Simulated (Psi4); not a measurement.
Intended: H$_{3}$O$_{4}$S (SMILES O=S(O)(O)=[OH+]), charge +1, singlet, geometry from GFN2-xTB, M06-2X/def2-SV(P) (Psi4).

The Psi4 input:
```
memory 2 GB

molecule mol {
1 1
O 
S  1 1.399465
O  2 1.520627 1 115.000027
O  2 1.520627 1 115.000026 3 -120.000000
O  2 1.520627 1 115.000027 4 -120.000000
H  3 0.964110 2 120.262836 1 -41.172057
H  4 0.964110 2 120.262836 1 -41.172058
H  5 0.964110 2 120.262836 1 -41.172058
}

set basis def2-sv(p)
set reference rks
set scf_type dff

energy('m06-2x')
print_variables()
```

What the program printed (banner, timings and long lists left out):

```
Traceback (most recent call last):
  File "psi4", line 375, in <module>
  File "<string>", line 29, in <module>

RuntimeError:
Fatal Error: DFF is not a valid choice
The most recent 5 function calls were:

psi::PsiException::PsiException(std::__cxx11::basic_string<char, std::char_traits<char>, std::allocator<char> >, char const*, int)
psi::Data::assign(std::__cxx11::basic_string<char, std::char_traits<char>, std::allocator<char> >)
psi::Options::set_global_str(std::__cxx11::basic_string<char, std::char_traits<char>, std::allocator<char> > const&, std::__cxx11::basic_string<char, std::char_traits<char>, std::allocator<char> > const&)

Printing out the relevant lines from the Psithon --> Python processed input file:
    H  5 0.964110 2 120.262836 1 -41.172058
    ""","mol")
    core.IO.set_default_namespace("mol")
    core.set_global_option("BASIS", "def2-sv(p)")
    core.set_global_option("REFERENCE", "rks")
--> core.set_global_option("SCF_TYPE", "dff")
    energy('m06-2x')
    print_variables()

!----------------------------------------------------------------------------------!
!                                                                                  !
! Fatal Error: DFF is not a valid choice                                           !
! The most recent 5 function calls were:                                           !
! psi::PsiException::PsiException(std::__cxx11::basic_string<char,                 !
!     std::char_traits<char>, std::allocator<char> >, char const*, int)            !
! psi::Data::assign(std::__cxx11::basic_string<char, std::char_traits<char>,       !
!     std::allocator<char> >)                                                      !
! psi::Options::set_global_str(std::__cxx11::basic_string<char,                    !
!     std::char_traits<char>, std::allocator<char> > const&,                       !
!     std::__cxx11::basic_string<char, std::char_traits<char>,                     !
!     std::allocator<char> > const&)                                               !
!                                                                                  !
!----------------------------------------------------------------------------------!
```

Q: What went wrong, and how is it mended?

A: scf_type has a value that isn't offered. The program stops before any SCF cycle: `Fatal Error: DFF is not a valid choice`. Mend: df, pk, direct or cd, or the default.
```diff
 set reference rks
-set scf_type dff
```
The mended run converges to -699.97394 Eh.
